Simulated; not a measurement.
Reactions of `[CH3][SnH2][N]=C=O`.

Isolated molecules relaxed with PBE0-D4/def2-TZVP; ΔE leaves out vibrations. CCSD(T)/CBS is the MP2 limit (def2-TZVPP, def2-QZVPP) plus CCSD(T) − MP2 in def2-TZVPP, frozen cores. This one scheme is used for every species. DFT in def2-TZVPP. Elements past krypton have def2 core potentials. For Ga, Se, Sn outer-core shells are correlated without core-valence functions, which leaves a few kJ/mol of doubt a bond. Scalar relativity is left out up to krypton. Each species was taken in one conformer, which may not be the lowest.

```
                                                                        reaction  CCSD(T)/CBS(def2) (kJ/mol)
                 `[CH3][SnH2][N]=C=O` + `[AlH3]` → `[CH3][SnH2][AlH2]` + `N=C=O`                          15
                      `[CH3][SnH2][N]=C=O` + CH₃SH → `C[S][SnH2][CH3]` + `N=C=O`                          -4
                     `[CH3][SnH2][N]=C=O` + `CCO` → `CC[O][SnH2][CH3]` + `N=C=O`                           ?
     `[CH3][SnH2][N]=C=O` + `F[SiH2][SeH]` → `[CH3][SnH2][SeH]` + `O=C=N[SiH2]F`                         -62
`[CH3][SnH2][N]=C=O` + `[NH2][GaH][CH2]F` → `C[NH][GaH][CH2]F` + `O=C=[N][SnH3]`                          78
                         `[CH3][SnH2][N]=C=O` + H–F → `[CH3][SnH2][F]` + `N=C=O`                          -2
      `[CH3][SnH2][N]=C=O` + `CC[NH][AlH2]` → `O=C=[N][SnH3]` + `CC[N](C)[AlH2]`                           ?
                          `[CH3][SnH2][N]=C=O` + HCl → `O=C=[N][SnH2][Cl]` + CH₄                        -105
         `[CH3][SnH2][N]=C=O` + `[AlH2][O]P` → `[CH3][SnH2][O][AlH2]` + `O=C=NP`                           ?
               `[CH3][SnH2][N]=C=O` + `O[SiH3]` → `[CH3][SnH3]` + `O=C=N[SiH2]O`                         -46
```

Q: Fill in the missing values. (An estimate is asked.)

A: the program gave: `[CH3][SnH2][N]=C=O` + `CCO` → `CC[O][SnH2][CH3]` + `N=C=O`: +32.2 kJ/mol; `[CH3][SnH2][N]=C=O` + `CC[NH][AlH2]` → `O=C=[N][SnH3]` + `CC[N](C)[AlH2]`: +73.8 kJ/mol; `[CH3][SnH2][N]=C=O` + `[AlH2][O]P` → `[CH3][SnH2][O][AlH2]` + `O=C=NP`: +19.9 kJ/mol.

Largest T1 diagnostic: 0.018, for `N=C=O`.

Wall times of runs on species here (2 to 15 atoms): PBE0-D4/def2-TZVPP single point (27 runs), 0.15 to 16 s each on 2 to 4 threads, plus one NVIDIA H100 GPU for one of the runs; PBE0-D4/def2-TZVP vibrational analysis (24 runs), 1.2 s to 5.5 min each on 2 to 4 threads, plus one NVIDIA H100 GPU for one of the runs. They ran on various AMD EPYC, Arm Neoverse and Intel Xeon processors (where recorded). Some hosts and some GPUs were shared, so the times are rough. The program was a development build.
